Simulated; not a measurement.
Problem. These are the eigenvalues of the occupied orbitals of an atom or ion with whole-number occupations (hartree). Method: Dirac Kohn-Sham, PBE, spin-unpolarised, spherical densities, point nucleus; computed with a radial shooting solver on a logarithmic mesh with Libxc functionals.

orbital  eigenvalue
1s1/2     -4503.666
2s1/2     -950.6812
2p1/2     -921.9481
2p3/2     -772.8784
3s1/2     -332.3908
3p1/2     -319.8159
3p3/2     -283.9824
3d3/2     -265.0005
3d5/2     -257.6594
4s1/2     -161.8874
4p1/2     -156.3347
4p3/2     -143.9524

Which element is it, and in what charge state? The configuration may be excited. Open shells, if any, are shared by 2j + 1.

Solution. Z = 93, neptunium, charge +60: Np60+ in [Ar] 3d10 4s2 4p3. The list shows which subshells hold electrons but not how many an open one holds; the 1s level, -4503.7 hartree, gives Z - s = 94.9 by -(Z - s)^2/2, which with screening and relativity narrows Z to a few neighbours, and the depths of the outer levels then fix element, charge and occupations together.

Timing: the calculation behind this took 0.12 s (wall time) on one thread (processor not recorded).
